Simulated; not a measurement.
CdMe(vinyl) (C3H6Cd). Total charge 0; singlet. Geometry PBE-D4/def2-SVP; atoms count from 1.

```xyz
10

Cd    0.294    0.466   -0.089
C     2.094    1.426    0.487
H     2.969    0.780    0.270
H     2.088    1.650    1.573
H     2.221    2.379   -0.064
C    -1.493   -0.503   -0.651
C    -1.883   -1.709   -0.185
H    -2.171   -0.008   -1.375
H    -1.289   -2.294    0.539
H    -2.830   -2.186   -0.504
```

In the def2 sets Cd takes a core potential; there is no spin–orbit coupling.

Question: Estimate the Mulliken populations from the PBE0/def2-TZVP orbitals of the program.

Answer: 
```csv
atom,charge (e),d electrons
Cd1,0.60,9.91
C2,-0.72,–
H3,0.13,–
H4,0.13,–
H5,0.13,–
C6,-0.30,–
C7,-0.35,–
H8,0.12,–
H9,0.13,–
H10,0.12,–
```
Mulliken values and Mayer orders depend strongly on the basis.

Question: And the Mayer bond orders between bonded heavy atoms (over 0.3)?

Answer: Cd1–C2 0.84 (2.12 Å); Cd1–C6 0.78 (2.11 Å); C6–C7 2.03 (1.35 Å).
